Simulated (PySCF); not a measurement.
C7H4Br2O.
Atom-mapped SMILES: `[O:1]=[C:2]([Br:3])[c:4]1[cH:5][cH:6][cH:7][c:8]([Br:9])[cH:10]1` (hydrogens: H11 on C5; H12 on C6; H13 on C7; H14 on C10)

Cartesian coordinates in Å at the PBE0-D3(BJ)/def2-SVP level; atoms count from 1:
```
atom  x, y, z in Å
O1     2.342   -2.031   -0.291
C2     2.147   -0.892   -0.033
Br3    3.678    0.329    0.117
C4     0.815   -0.278    0.201
C5     0.610    1.077    0.477
C6    -0.682    1.551    0.679
C7    -1.773    0.687    0.609
C8    -1.559   -0.665    0.332
Br9   -3.032   -1.835    0.237
C10   -0.276   -1.156    0.126
H11    1.465    1.751    0.533
H12   -0.846    2.609    0.895
H13   -2.787    1.057    0.768
H14   -0.101   -2.211   -0.092
```

All values: PBE0/pcSseg-1 (PySCF, non-relativistic), on one gas-phase PBE0-D3(BJ)/def2-SVP geometry that isn't relaxed in the solvent. The solvent is an IEF-PCM continuum (van der Waals radii × 1.2). Specific hydrogen bonds and non-electrostatic terms are outside this model. Spin–orbit coupling is left out although an atom past zinc is present.

Gas phase at PBE0/pcSseg-1: HOMO -7.67 eV, LUMO -2.53 eV, dipole 3.41 D.

What does the continuum do to the energy, the frontier levels and the dipole at PBE0/pcSseg-1 in cyclohexane and dimethylsulfoxide?

```tsv
solvent	ε	E(solvent) − E(gas) (kcal/mol)	polarisation term (kcal/mol)	distortion of the solute (kcal/mol)	HOMO (eV)	LUMO (eV)	dipole (D)
cyclohexane	2.017	-1.82	-1.93	0.11	-7.58	-2.47	3.83
dimethylsulfoxide	46.83	-4.61	-5.34	0.73	-7.51	-2.42	4.51
```

The first energy column is the sum of the next two and covers electrostatics alone. From cyclohexane to dimethylsulfoxide the lowering changes by a factor 2.54, Onsager's factor (ε − 1)/(2ε + 1) by 2.40 and ε itself by 23.2.

Which radius a makes the point-dipole formula ΔE = −[(ε − 1)/(2ε + 1)]·μ²/a³ give the value in dimethylsulfoxide, with the gas-phase dipole?

μ = 1.341 au and |ΔE| = 0.00735 Eh give a = 2.60 Å; the farthest nucleus lies 3.70 Å from the centroid of the nuclei, so such a sphere wouldn't even hold the nuclei. The formula assumes a rigid point dipole at the centre of a sphere.

Give the dipole vector in the frame of the coordinates (D, pointing from negative to positive charge), gas and dimethylsulfoxide.

Gas (-2.13, 2.57, 0.68), solvent (-2.66, 3.53, 0.91). Its length changes by +32 % and its direction by 3°.

Which Hirshfeld charges (PBE0/pcSseg-1) respond most in cyclohexane (means over atoms taken as equivalent)?

```
atoms                  environment  gas (e)  solvent (e)  change
   O1              carbonyl oxygen   -0.181       -0.190  -0.009
  H12            aromatic hydrogen   +0.063       +0.068  +0.005
  Br9                 aryl bromine   +0.003       -0.001  -0.004
  H13            aromatic hydrogen   +0.059       +0.063  +0.004
  Br3          bromine bonded to C   -0.042       -0.045  -0.003
   C7           aromatic CH carbon   -0.037       -0.034  +0.003
   C6           aromatic CH carbon   -0.033       -0.031  +0.002
  H11            aromatic hydrogen   +0.041       +0.043  +0.002
   C5           aromatic CH carbon   -0.038       -0.037  +0.001
   C4  substituted aromatic carbon   -0.017       -0.019  -0.002
  H14            aromatic hydrogen   +0.054       +0.056  +0.002
   C8         aromatic C–Br carbon   +0.003       +0.002  -0.001
```

How do the nuclear quadrupole coupling constants eQVzz/h respond in cyclohexane?

```json
{"nucleus": "17O at O1", "Q (barn)": "-0.0256", "gas (MHz)": "8.93", "solvent (MHz)": "8.86", "η gas": "0.44", "η solvent": "0.41"}
{"nucleus": "79Br at Br3", "Q (barn)": "0.313", "gas (MHz)": "482.91", "solvent (MHz)": "481.12", "η gas": "0.22", "η solvent": "0.22"}
{"nucleus": "79Br at Br9", "Q (barn)": "0.313", "gas (MHz)": "585.29", "solvent (MHz)": "581.68", "η gas": "0.06", "η solvent": "0.06"}
```

Time and hardware: 3 timed runs behind this (PBE0/pcSseg-1 NMR shielding; inputs of 14 atoms) needed 52 to 64 s of wall time each, on one thread of Arm Neoverse V1. The hosts were shared with other jobs, which can slow a run.
